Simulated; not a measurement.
Results of a calculation; reference values are marked as such.
Ca IV, configuration [Ne] 3s1.75 3p5 4f0.25 (fractional occupations, a model configuration). Level of theory: non-relativistic Kohn-Sham, revTPSS, spin-polarised, spherical densities, point nucleus; open shells are filled with parallel spins first; meta-GGA in the generalised Kohn-Sham scheme (a radial shooting solver on a logarithmic mesh with Libxc functionals).

Normalised radial functions P(r) = r R(r), r in bohr:

```
   r/bohr * 2p down (the largest magnitude, 1.66, reaches the edge; | marks zero)
 0.003309 *
 0.005016 *
 0.007604 *
  0.01153 |*
  0.01747 | *
  0.02649 |   *
  0.04015 |        *
  0.06086 |                *
  0.09226 |                            *
   0.1399 |                                           *
    0.212 |                                                      *
   0.3214 |                                                    *
   0.4872 |                                  *
   0.7385 |             *
    1.119 |  *
    1.697 *
    2.572 *
    3.931 *
    5.959 *
    9.033 *
    13.69 *
```

2p down: eigenvalue -374.45 eV, 0 radial nodes, <r> = 0.328 bohr, 90 % of the charge inside 0.541 bohr.

Time and hardware: the calculation behind this took 0.21 s on one thread (processor not recorded).
